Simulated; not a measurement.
Consider the redistribution: `[OH][Al]([Cl])[Br]` + `CO[SiH](N)F` → `C[O][Al]([OH])[Cl]` + `N[SiH](F)Br`.

Computed with an electronic-structure code on PBE0-D4/def2-TZVP structures; ΔE is electronic, products minus reactants. CCSD(T)/CBS adds triple-zeta CCSD(T) − MP2 to the extrapolated MP2 energy (def2 sets, frozen cores). DFT in def2-TZVPP. For Br outer-core shells are correlated without core-valence functions, which leaves a few kJ/mol of doubt a bond. Scalar relativity is left out up to krypton. One conformer a species, not always the lowest.

(1) Is it downhill or uphill in electronic energy at CCSD(T)/CBS, and by how much? (An estimate is asked.)

(2) What do these levels give: PBE0-D4, r2SCANh-D4, B2PLYP, revPBE, BLYP, CAM-B3LYP? (An estimate is asked.)

Largest T1 diagnostic among the species: 0.011.

Results:

(1) The calculation gave: Uphill: ΔE = +43.2 kJ/mol.

(2) The calculation gave: PBE0-D4 40.4, r2SCANh-D4 42.5, B2PLYP 41.2, revPBE 35.1, BLYP 36.1, CAM-B3LYP 42.0 kJ/mol.

From BLYP to BHLYP (50 % exact exchange), in def2-TZVPP and without D4, ΔE moves by +9.4 kJ/mol. Leaving LDA and LC-ωPBE aside and taking each functional with its dispersion term where it has one, the values, not all of them listed here, spread over 9.3 kJ/mol, from PBE-D4 to BHLYP-D4.

Wall-clock times of runs on species here (5 to 11 atoms): LC-wPBE/def2-TZVPP single point (2 runs), 1.8 to 2.4 s each; PBE0-D4/def2-TZVP vibrational analysis (4 runs), 86 s to 2.7 min each. They ran on 2 to 4 threads of AMD EPYC 7R13 or Intel Xeon at 2.6 GHz (where recorded). Some hosts were shared, so the times are rough. The program was a development build.
